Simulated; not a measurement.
Q: The mean radii <r> (bohr) of the occupied orbitals of an atom or ion are listed with their occupations. Method: Dirac Kohn-Sham, PBE, spin-unpolarised, spherical densities, finite nucleus; Fermi nuclear charge, rms radius of each element as measured or else 0.836 A^(1/3) + 0.57 fm; computed with a radial shooting solver on a logarithmic mesh with Libxc functionals.

| orbital | occ. | <r> |
|---|---|---|
| 1s1/2 | 2 | 0.01052 |
| 2s1/2 | 2 | 0.04319 |
| 2p1/2 | 2 | 0.03386 |
| 2p3/2 | 4 | 0.04655 |
| 3s1/2 | 2 | 0.1139 |
| 3p1/2 | 2 | 0.1056 |
| 3p3/2 | 4 | 0.1282 |
| 3d3/2 | 4 | 0.1095 |
| 3d5/2 | 6 | 0.1158 |
| 4s1/2 | 2 | 0.2447 |
| 4p1/2 | 2 | 0.2404 |
| 4p3/2 | 4 | 0.2822 |
| 4d3/2 | 4 | 0.2741 |
| 4d5/2 | 6 | 0.2855 |
| 4f5/2 | 6 | 0.2655 |
| 4f7/2 | 8 | 0.2708 |
| 5s1/2 | 2 | 0.4883 |
| 5p1/2 | 2 | 0.4981 |
| 5p3/2 | 4 | 0.5824 |
| 5d3/2 | 4 | 0.6225 |
| 5d5/2 | 6 | 0.6490 |
| 6s1/2 | 2 | 1.028 |
| 6p1/2 | 2 | 1.111 |
| 5f5/2 | 6 | 0.7927 |
| 6p3/2 | 4 | 1.356 |
| 5f7/2 | 8 | 0.8132 |
| 6d3/2 | 2 | 1.856 |
| 7s1/2 | 1 | 2.574 |
| 6d5/2 | 3 | 1.987 |
| 7p1/2 | 0.333333 | 3.115 |
| 7p3/2 | 0.666667 | 3.886 |

Name the element and its charge. Open shells, if any, are shared by 2j + 1.

A: Z = 108, hassium, charge +1: Hs+ in [Rn] 5f14 6d5 7s1 7p1. The 1s radius gives Z: for a bare nucleus <r> = (2 gamma + 1)/(2Z) with gamma = sqrt(1 - (Z/c)^2), 0.01033 bohr for Z = 108, and screening makes it slightly larger (0.01052 here). The occupations add up to 107, and the charge is Z minus that.

Cost: the calculation behind this took 0.21 s of wall time on one thread (processor not recorded).
